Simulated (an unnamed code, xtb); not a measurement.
PBE against PBE0 for ClH5O2Si2 (SMILES O[Si](O)([SiH3])Cl), multiplicity 1. Each level is taken at its own relaxed geometries (xtb for GFN2-xTB; the unnamed code for the rest; where no basis is named, def2-TZVP; DFT functionals carry a dispersion term only where D3 is named).

The structure compared is the lowest at PBE0 among those that both levels reach and that pass the checks made (modes over 15 cm⁻¹, clear bonding, no singlet with degenerate open orbitals and, where defined, T1 under 0.022 for singlets or 0.03 for open shells and <S²> within 0.1 of the pure value). Its geometry at PBE0:

```xyz
10

O     -1.3938     0.1225     1.3646
Si    -0.6679    -0.0115    -0.0857
O     -1.0733     1.2925    -0.9910
Si     1.6201    -0.2652     0.2927
Cl    -1.3554    -1.6784    -1.1114
H     -2.3310     0.3304     1.3868
H     -1.1341     1.1716    -1.9402
H      1.8706    -1.4931     1.0900
H      2.3071    -0.3864    -1.0209
H      2.1576     0.9175     1.0149
```
Charge 0, spin multiplicity 1.

At PBE0 another end (O[Si@@H](Cl)O[SiH3]; C1) lies 22.8 kcal/mol lower; it is left out because the other level gives no like end that passes the checks.

```tsv
quantity	GFN2-xTB	PBE	PBE0	PBE − PBE0
mean Cl–Si bond (Å)	2.054	2.093	2.074	+0.018
mean O–H bond (Å)	0.954	0.971	0.959	+0.012
mean O–Si bond (Å)	1.624	1.652	1.633	+0.019
mean Si–H bond (Å)	1.467	1.495	1.486	+0.009
mean Si–Si bond (Å)	2.293	2.343	2.333	+0.010
highest mode (cm⁻¹)	3688	3757	3920	-163
harmonic zero-point energy (kcal/mol)	33.06	33.62	34.84	-1.22
```

The ab initio and DFT runs are restricted. Only some starts were tried; other isomers or loose complexes may lie lower. Modes are matched by rank, not by symmetry. 

PBE0 is itself an approximate functional, so these are differences between two approximations. Differences are taken before rounding.
Bonds are judged by distance (1.2 times the sum of covalent radii, 1.32 for bridging hydrogen, 1.5 where pieces are held stiffly; atoms across a flat four-ring of two O, N, S or halogen bridges, and doubly bridged s-block atoms, are not joined).
